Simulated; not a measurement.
The numbers below are computed, except where a source is named.
All-electron atom: Ce II in [Xe] 4f1 5d2. Level of theory: Dirac Kohn-Sham, LDA (Slater exchange, Perdew-Wang correlation), spin-unpolarised, spherical densities, point nucleus; open shells fill j = l - 1/2 first (a radial shooting solver on a logarithmic mesh with Libxc functionals).

Unscreened Slater integrals over Kohn-Sham orbitals (eV). Large and small components are both included. Empty in this configuration: 4f7/2.

integral           value
F0(5d3/2,5d3/2)   8.7534
F2(5d3/2,5d3/2)   4.4512
F0(5d3/2,4f5/2)   11.220
F2(5d3/2,4f5/2)   3.0120
G1(5d3/2,4f5/2)   1.7721
G3(5d3/2,4f5/2)   1.3132
F0(5d3/2,5p3/2)   10.394
F2(5d3/2,5p3/2)   4.8118
G1(5d3/2,5p3/2)   5.5388
G3(5d3/2,5p3/2)   3.3903
F0(5d3/2,5p1/2)   10.523
G1(5d3/2,5p1/2)   5.2089
F0(5d3/2,4f7/2)   11.203
F2(5d3/2,4f7/2)   3.0374
G3(5d3/2,4f7/2)   1.3390
G5(5d3/2,4f7/2)  0.99005
F0(4f5/2,4f5/2)   23.164
F2(4f5/2,4f5/2)   10.674
F4(4f5/2,4f5/2)   6.6327
F0(4f5/2,5p3/2)   15.969
F2(4f5/2,5p3/2)   5.9240
G2(4f5/2,5p3/2)   3.4797
G4(4f5/2,5p3/2)   2.6123
F0(4f5/2,5p1/2)   16.582
G2(4f5/2,5p1/2)   3.8686
F0(4f5/2,4f7/2)   23.039
F2(4f5/2,4f7/2)   10.609
F4(4f5/2,4f7/2)   6.5913
G2(4f5/2,4f7/2)   10.595
G4(4f5/2,4f7/2)   6.5826
G6(4f5/2,4f7/2)   4.7176
F0(5p3/2,5p3/2)   13.630
F2(5p3/2,5p3/2)   7.3135
F0(5p3/2,5p1/2)   13.956
G2(5p3/2,5p1/2)   7.4389
F0(5p3/2,4f7/2)   15.926
F2(5p3/2,4f7/2)   5.9449
G2(5p3/2,4f7/2)   3.5253
G4(5p3/2,4f7/2)   2.6407
F0(5p1/2,5p1/2)   14.313
F0(5p1/2,4f7/2)   16.535
G4(5p1/2,4f7/2)   2.9109
F0(4f7/2,4f7/2)   22.916
F2(4f7/2,4f7/2)   10.547
F4(4f7/2,4f7/2)   6.5510
F6(4f7/2,4f7/2)   4.6945

The calculation behind this needed 0.18 s (wall time) on one thread (processor not recorded).
